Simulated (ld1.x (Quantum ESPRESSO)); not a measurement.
Building the PAW potential for Fr (Z = 87) (LDA (PZ), scalar-relativistic).

Fr (Z = 87), PAW, made with ld1.x (Quantum ESPRESSO) 7.5 (LDA (PZ), scalar-relativistic). Core [Rn], reference 6d0 7s1 7p0. Waves: 7s (bound): rcut 2.75, rcutus 3.50 bohr; 7s channel at 1.95 Ry: rcut 2.75, rcutus 3.50 bohr; 7p (bound, empty): rcut 3.65, rcutus 3.95 bohr; 7p channel at 2.5 Ry: rcut 3.65, rcutus 3.95 bohr; 6d (bound, empty): rcut 3.40, rcutus 4.60 bohr; 6d channel at 0.45 Ry: rcut 3.40, rcutus 4.60 bohr; 5f channel at 0.05 Ry: rcut 4.20, rcutus 4.65 bohr. Local part: all-electron potential smoothed inside 3.35 bohr (lloc = -2). Core correction: Bessel-smoothed model core inside 2.30 bohr. Augmentation charge: PSQ, radius 2.50 bohr.

All-electron outer shells of the reference configuration (LDA (PZ), scalar-relativistic, ld1.x):

```
shell  level (eV)  outermost node (bohr)  outermost maximum (bohr)
   6s      -28.70                   0.88                      1.58
   6p      -12.34                   1.01                      1.93
   7s       -2.34                   2.12                      4.52
   7p       -0.65                   2.80                      6.83
   6d       -0.31                   1.29                      4.36
```

Question: Does the generator finish with these settings?

Answer: No. ld1.x (Quantum ESPRESSO) 7.5 stopped with "run_pseudo: Errors in PS-KS equation": the pseudo-atom solver did not find the valence states with the expected number of nodes, which is the usual sign of a ghost state. Before that it printed "Warning: n=1, l=0 expected 0 nodes, found 1".

The calculation behind this lasted 0.54 s of wall time on one thread (processor not recorded).
